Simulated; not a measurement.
All-electron atom: the oxygen ion O+ in [He] 2s2 2p3. All-electron calculation, Dirac Kohn-Sham, PBE, spin-unpolarised, spherical densities, finite nucleus; open shells are shared between the two j in proportion to 2j + 1; Fermi nuclear charge, rms radius 2.6991 fm. Program: a radial shooting solver on a logarithmic mesh with Libxc functionals.

Normalised radial functions P(r) = r R(r) (large component), r in bohr:

```
   r/bohr * 1s1/2 (the largest magnitude, 2.01, reaches the edge; | marks zero)
 0.006275 |      *
 0.006963 |       *
 0.007726 |        *
 0.008573 |        *
 0.009513 |         *
  0.01047 |          *
  0.01162 |            *
  0.01289 |             *
  0.01431 |              *
  0.01587 |                *
  0.01761 |                 *
  0.01954 |                   *
  0.02169 |                     *
  0.02406 |                      *
  0.02649 |                        *
  0.02939 |                          *
  0.03261 |                             *
  0.03618 |                               *
  0.04015 |                                 *
  0.04455 |                                    *
  0.04943 |                                      *
  0.05485 |                                         *
  0.06086 |                                           *
    0.067 |                                             *
  0.07434 |                                                *
  0.08249 |                                                  *
  0.09153 |                                                   *
   0.1016 |                                                     *
   0.1127 |                                                      *
    0.125 |                                                      *
   0.1387 |                                                      *
    0.154 |                                                     *
   0.1695 |                                                    *
    0.188 |                                                  *
   0.2086 |                                               *
   0.2315 |                                            *
   0.2569 |                                        *
    0.285 |                                    *
   0.3163 |                                *
   0.3509 |                           *
   0.3894 |                      *
   0.4286 |                  *
   0.4756 |              *
   0.5278 |           *
   0.5856 |        *
   0.6498 |     *
    0.721 |   *
      0.8 |  *
   0.8877 | *
    0.985 |*
    1.084 *
    1.203 *
    1.335 *
    1.481 *
    1.644 *
    1.824 *
    2.024 *
    2.245 *
    2.491 *
    2.743 *
    3.043 *
    3.377 *
    3.747 *
    4.157 *
```

1s1/2: eigenvalue -533.55 eV, 0 radial nodes, <r> = 0.199 bohr, 90 % of the charge inside 0.357 bohr.

Time and hardware: the run behind this took 0.04 s (wall time) on one thread of AMD EPYC 7R43. The host was shared with other jobs.
